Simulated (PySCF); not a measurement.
# Computed properties of In(F)3(HOMe) (CH4F3InO), SMILES OC.[F][In]([F])[F] (of its parts, which are bonded in the computed structure), neutral, multiplicity 1

In(F)3(HOMe) (CH4F3InO), SMILES CO.[F][In]([F])[F] (of its parts, which are bonded in the computed structure), neutral, multiplicity 1. Geometry: B3LYP-D3(BJ)/def2-SVP. The structure was generated by enumeration; whether it is a known compound was not checked. The def2 effective core potentials stand for the cores of In; spin–orbit coupling is left out. Other conformers were not sampled. All values are computed for the isolated molecule unless a solvent is named; none is compared with measurement here.

**Structure.** All 24 harmonic modes at B3LYP-D3(BJ)/def2-SVP (PySCF) are real, so it is a minimum.

**Vibrations.** The strongest infrared lines (harmonic, unscaled, degenerate partners summed) lie at 675 cm⁻¹ (144 km/mol, H 81 %), 3698 cm⁻¹ (131 km/mol, H 94 %), 1031 cm⁻¹ (86 km/mol, C 48 %, O 42 %, H 10 %). The softest mode is at 55 cm⁻¹ and the zero-point energy is 37.1 kcal/mol.

**Electronic structure.** ωB97X/def2-TZVP (PySCF) places the frontier levels at -12.61 and -0.32 eV, a gap of 12.29 eV, and gives a dipole moment of 4.31 D and a mean polarisability of 45.6 bohr³. PBE/def2-TZVP (PySCF) at the same geometry gives -8.29 and -3.36 eV, so its gap is 7.36 eV narrower. An orbital gap is neither the optical nor the fundamental gap.

**Excitations.** TDDFT-M06-2X/def2-SVPD (PySCF) has S1 at 7.03 eV (176 nm, f = 0.033, weak); the most intense of the 10 singlets computed lies at 8.54 eV (f = 0.11). T1 (TDA) is at 6.50 eV. TDDFT-PBE/def2-SVPD (PySCF) puts S1 at 5.05 eV. No vertical singlet excitation falls in the visible range (under 3.1 eV).
